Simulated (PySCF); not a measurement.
## Radial density of Po (polonium, neutral)

CAM-B3LYP, [Xe] 4f14 5d10 6s1 6p5, 6s spin antiparallel (an excited configuration). Calculation: PySCF 2.14, in aug-cc-pVQZ-PP with one added diffuse shell each of s, p, d, f, g type with ECP60MDF (8s8p6d4f3g, 117 functions); a scalar-relativistic core potential. This is the valence pseudo-density: the core potential removes the inner electrons and smooths the orbitals near the nucleus.

```
r (bohr)  4πr²ρ (e/bohr)  4πr²(ρα − ρβ)
 0.00480       2.027e-05         0.0000
 0.00807       4.999e-05         0.0000
  0.0136       0.0001077         0.0000
  0.0228       0.0002018         0.0000
  0.0384       0.0002967         0.0000
  0.0646       0.0003887         0.0000
   0.109        0.001005         0.0000
   0.183        0.009386        -0.0001
   0.307          0.2218        -0.0037
   0.517           6.184        -0.0862
   0.870           23.19         0.0442
    1.46           8.694        -0.4068
    2.46           3.019         0.0312
    4.14          0.6090         0.1182
    6.96         0.01877         0.0054
    11.7       1.971e-05         0.0000
```

Energies and moments cover only the electrons outside the core potential. Spin-orbit coupling, absent here, splits the open shell strongly. With the s spin flipped the determinant is a mixture of two multiplicities, not a spectroscopic state.
